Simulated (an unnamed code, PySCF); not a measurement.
This unnamed-code input computes a CAM-B3LYP/def2-TZVPD energy:

Unnamed-code input:
```yaml
crystal:
  periodic: [false, false, false]
  atoms:
    - {symbol: Bi, position_ang: [-0.00000000, -0.00000000, -0.77392244]}
    - {symbol: Br, position_ang: [0.00000000, 0.00000000, 1.83530178]}
basis:
  gaussian:
    orbitals: def2-TZVPD
hamiltonian:
  xc: {name: CAM-B3LYP}
magnetization: {spin_polarized: true, initial_magnetization: 2}
output: {forces: true}
```

Question: Write the same calculation for PySCF and say what it gives.

Answer: 
```python
from pyscf import gto, scf, dft

mol = gto.M(
    atom='''
    Bi   -0.00000000   -0.00000000   -0.77392244
    Br    0.00000000    0.00000000    1.83530178
    ''',
    basis='def2-tzvpd',
    ecp='def2-tzvp',
    charge=0,
    spin=2,
    symmetry='C2v',
    verbose=4,
)

mf = dft.UKS(mol, xc='camb3lyp').density_fit(auxbasis='def2-universal-jkfit')
mf.grids.level = 3
mf.conv_tol = 1e-9
mf.max_cycle = 100
mf.max_memory = 1500
mf.kernel()
if not mf.converged:
    mf = mf.newton()
    mf.kernel(mf.make_rdm1())
mf.analyze()
```
It gives -2788.92286 Eh, and the unnamed code -2788.92283 Eh, a difference of 0.03 mEh, from the treatment of integrals and grids.
